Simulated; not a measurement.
Isolated molecules relaxed with PBE0-D4/def2-TZVP; ΔE leaves out vibrations. CCSD(T)/CBS is the MP2 limit (def2-TZVPP, def2-QZVPP) plus CCSD(T) − MP2 in def2-TZVPP, frozen cores. DFT in def2-TZVPP. For Br, Se outer-core shells are correlated without core-valence functions, which leaves a few kJ/mol of doubt a bond. Scalar relativity is left out up to krypton. Each species was taken in one conformer, which may not be the lowest.

Reaction (substitution at a C–Al bond): `[SiH3][CH2][AlH][Br]` + H₂Se → `[SiH3]C[SeH]` + `[AlH2][Br]`

`[SiH3][CH2][AlH][Br]`:

```xyz
10

Si   -1.101    0.963   -0.135
C     0.690    0.428   -0.078
Al    0.936   -1.429    0.409
Br    0.684   -2.990   -1.207
H    -1.758    0.681    1.173
H    -1.242    2.418   -0.415
H    -1.830    0.205   -1.185
H     1.219    1.059    0.645
H     1.125    0.602   -1.069
H     1.279   -1.937    1.862
```

H₂Se:

```xyz
3

Se    0.508    0.309   -0.339
H     0.013    0.363    1.041
H    -0.520   -0.672   -0.701
```

`[SiH3]C[SeH]`:

```xyz
9

Si    0.014    0.330   -1.037
C     0.617   -0.287    0.626
Se   -0.854   -1.024    1.686
H    -0.560   -0.796   -1.814
H     1.136    0.938   -1.806
H    -1.032    1.366   -0.824
H     1.307   -1.123    0.488
H     1.132    0.482    1.202
H    -1.761    0.114    1.478
```

`[AlH2][Br]`:

Z-matrix (Å, degrees):
```
Al
Br 1 2.256
H 1 1.576 2 117.6
H 1 1.576 2 117.6 3 180.0
```

Is it downhill or uphill in electronic energy at CCSD(T)/CBS, and by how much? (Best estimate.)

The calculation gave: Uphill: ΔE = +66.9 kJ/mol.

What do these levels give: PBE-D4, B2PLYP, MP2/def2-TZVPP, CCSD(T)/def2-TZVPP, SCS-MP2/def2-QZVPP, HF/CBS(def2)? (Estimate.)

Computed: PBE-D4 67.3, B2PLYP 65.9, MP2/def2-TZVPP 66.1, CCSD(T)/def2-TZVPP 66.3, SCS-MP2/def2-QZVPP 62.9, HF/CBS(def2) 62.3 kJ/mol.

Largest T1 diagnostic among the species: 0.010.

In def2-TZVPP, CCSD(T) changes the Hartree–Fock value by +4.1 kJ/mol (the triples alone add −0.0 kJ/mol) and MP2 changes it by +3.8 kJ/mol.

Wall-clock times of runs on species here (3 to 10 atoms): PBE-D4/def2-TZVPP single point (4 runs), 0.8 to 3.3 s each on 2 to 4 threads; CCSD(T)/def2-QZVPP single point (2 runs), 6.5 to 7.5 s each on 2 threads, plus one NVIDIA H100 GPU for one of the runs; MP2/def2-QZVPP single point (2 runs), 24 to 27 s each on 2 to 4 threads; CCSD(T)/def2-TZVPP single point (4 runs), 1.4 s to 2.7 min each on 2 to 4 threads. They ran on AMD EPYC 7R13 or Arm Neoverse V1. The hosts and some GPUs were shared, so the times are rough. The program was a development build.
